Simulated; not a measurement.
A set of 12 reactions (hydrogenolysis), with CCSD(T)/CBS values in kJ/mol:

```csv
reaction,ΔE
`CC(=O)CCC=C(C)C` + H₂ → `CCC=C(C)C` + `CC=O`,-26.9
`COB(C)[SeH]` + H₂ → `CBOC` + H₂Se,51.4
`C[NH][In]([F])[F]` + H₂ → `C[NH][InH][F]` + H–F,17.0
`B/C=[CH]/[AlH][SiH3]` + H₂ → `BC=C` + `[AlH2][SiH3]`,-13.3
`[NH2][Ge]1([I])[O][AlH]1` + H₂ → `[NH2][GeH]1[O][AlH]1` + HI,86.4
`[CH3][Ge][O][SiH3]` + H₂ → `[CH3][GeH]` + `O[SiH3]`,92.1
`N[SiH](S)[GaH2]` + H₂ → `N[SiH2][GaH2]` + H₂S,58.4
`CC[SiH2]C#N` + H₂ → `CC[SiH3]` + `C#N`,29.0
`[OH][Ge]([OH])([OH])[Cl]` + H₂ → `[OH][GeH]([OH])[OH]` + HCl,55.8
`C#CC(O)Cl` + H₂ → `C#CCCl` + H₂O,-96.7
`C[SiH](Cl)[Al]([F])[Cl]` + H₂ → `C[SiH2][Al]([F])[Cl]` + HCl,75.4
`C=C(O)CS` + H₂ → `C=CCS` + H₂O,-71.5
```

Gas-phase electronic energies from the program, PBE0-D4/def2-TZVP geometries. CCSD(T)/CBS is the MP2 limit (def2-TZVPP, def2-QZVPP) plus CCSD(T) − MP2 in def2-TZVPP, frozen cores. This one scheme is used for every species. DFT in def2-TZVPP. B3LYP here is the variant with VWN-RPA as its local correlation; programs differ in this. Elements past krypton have def2 core potentials. For Ga, Ge, I, In, Se outer-core shells are correlated without core-valence functions, which leaves a few kJ/mol of doubt a bond. Scalar relativity is left out up to krypton. Each species was taken in one conformer, which may not be the lowest. Close contacts that the SMILES don't draw, and that count in the energies: Ga···S 2.70 Å in `N[SiH](S)[GaH2]`.

Q: Give the mean, mean absolute and largest difference (level minus CCSD(T)/CBS, kJ/mol) for: PBE-D4, r2SCAN-D4, ωB97X-V, ωB97M-V, B2PLYP, r2SCAN, B3LYP, HF/def2-TZVPP, SCS-MP2/def2-TZVPP, CCSD/def2-TZVPP, HF/def2-QZVPP, SCS-MP2/def2-QZVPP, MP2/CBS(def2), CCSD/CBS(def2). (Best estimate.)

A: Computed: 
```
             level   mean  mean absolute  largest
            PBE-D4    4.9            5.0     18.2
         r2SCAN-D4    6.5            6.5     18.5
           ωB97X-V   -1.2            5.7     12.9
           ωB97M-V   -0.3            3.8     10.8
            B2PLYP   -3.4            5.6    -11.6
            r2SCAN    4.8            5.4     17.5
             B3LYP   -8.7           10.6    -21.8
     HF/def2-TZVPP  -20.4           20.4    -50.7
SCS-MP2/def2-TZVPP   -0.7            2.9     -8.3
   CCSD/def2-TZVPP   -7.9            7.9    -17.0
     HF/def2-QZVPP  -20.5           20.5    -52.0
SCS-MP2/def2-QZVPP    0.4            2.4     -5.5
     MP2/CBS(def2)    7.5            7.6     15.9
    CCSD/CBS(def2)   -5.6            5.6    -10.5
```

The largest T1 diagnostic in the set is 0.016, for `C[NH][In]([F])[F]` (customary mark 0.02).

CCSD(T)/CBS is a level of theory with its own doubt, and the functionals carry their triple-zeta basis error, so these figures describe this set and don't rank the functionals.

Wall-clock times of runs on species here (2 to 23 atoms): PBE0-D4/def2-TZVPP single point (35 runs), 0.05 to 7 s each on 2 to 4 threads, plus one NVIDIA H100 GPU for 2 of the runs; r2SCAN-D4/def2-TZVPP single point (35 runs), 0.2 to 8.6 s each on 2 to 4 threads, plus one NVIDIA H100 GPU for 2 of the runs; PBE0-D4/def2-TZVP relaxation (35 runs), 0.15 s to 3.3 min each on 2 to 4 threads, plus one NVIDIA H100 GPU for 4 of the runs; PBE0-D4/def2-TZVP vibrational analysis (28 runs), 0.15 s to 7.9 min each on 2 to 4 threads, plus one NVIDIA H100 GPU for one of the runs. They ran on various AMD EPYC, Arm Neoverse and Intel Xeon processors (where recorded). Some hosts and some GPUs were shared, and the program was a development build.
